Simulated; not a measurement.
Results of a calculation; reference values are marked as such.
The berkelium ion Bk3+, 94 electrons, occupied as [Hg] 5f10 6p4 (not the ground configuration).

Level of theory: scalar-relativistic Kohn-Sham, PBE, spin-polarised, spherical densities, finite nucleus; open shells are filled with parallel spins first (spin-orbit coupling, left out, can overturn this in heavy ions); Fermi nuclear charge, rms radius 5.82 fm (estimated from 0.836 A^(1/3) + 0.57 fm) (a radial shooting solver on a logarithmic mesh with Libxc functionals).

Energy parts (hartree):
total: -32045.2682
kinetic: 38537.3397
electron-nucleus: -81820.5072
Hartree: 11757.2963
exchange-correlation: -519.3969

Orbitals (lengths in bohr, moments of r in powers of bohr; r(max) is where P^2 peaks):
orbital,occ.,eigenvalue (hartree),r(max)
1s up,1,-4853.984,0.007360
1s down,1,-4853.981,0.007360
2s up,1,-927.2460,0.04444
2s down,1,-927.2439,0.04444
2p up,3,-755.7606,0.03857
2p down,3,-755.7576,0.03857
3s up,1,-238.7089,0.1262
3s down,1,-238.6899,0.1262
3p up,3,-191.6792,0.1303
3p down,3,-191.6592,0.1303
3d up,5,-154.0581,0.1068
3d down,5,-154.0420,0.1068
4s up,1,-63.30278,0.2803
4s down,1,-63.28887,0.2803
4p up,3,-47.96726,0.3021
4p down,3,-47.95514,0.3021
4d up,5,-33.65080,0.3047
4d down,5,-33.63737,0.3047
4f up,7,-18.89905,0.2619
4f down,7,-18.87941,0.2620
5s up,1,-15.04945,0.5746
5s down,1,-14.98966,0.5742
5p up,3,-10.20022,0.6414
5p down,3,-10.12530,0.6407
5d up,5,-5.40603,0.7189
5d down,5,-5.31400,0.7174
5f up,7,-1.10504,0.9050
5f down,3,-0.98939,0.8984
6s up,1,-2.99552,1.216
6s down,1,-2.86405,1.213
6p up,3,-1.85736,1.465
6p down,1,-1.73688,1.470
6d up,0,-0.86830,2.024
6d down,0,-0.79485,2.102
7s up,0,-0.87523,2.821
7s down,0,-0.83515,2.883

The highest occupied level is 5f down at -26.923 eV. Spin moment in Bohr magnetons: 6. The spin density at the nucleus is -50.97 e/bohr^3 (1s -4.42, 2s -0.32, 3s -12.56, 4s 14.48, 5s -48.36, 6s 0.22). Summed over all electrons, <r^2> = 49.08 bohr^2, which gives a Langevin (diamagnetic) susceptibility term of -38.9 x 10^-6 cm^3/mol. The electron density at the nucleus is 1.055e+07 e/bohr^3 (large components only). The density falls to 0.001 e/bohr^3 at r = 3.46 bohr.

Time and hardware: the calculation behind this needed 0.35 s of wall time on one thread of AMD EPYC 7R43. The host was shared with other jobs, which can slow a run.
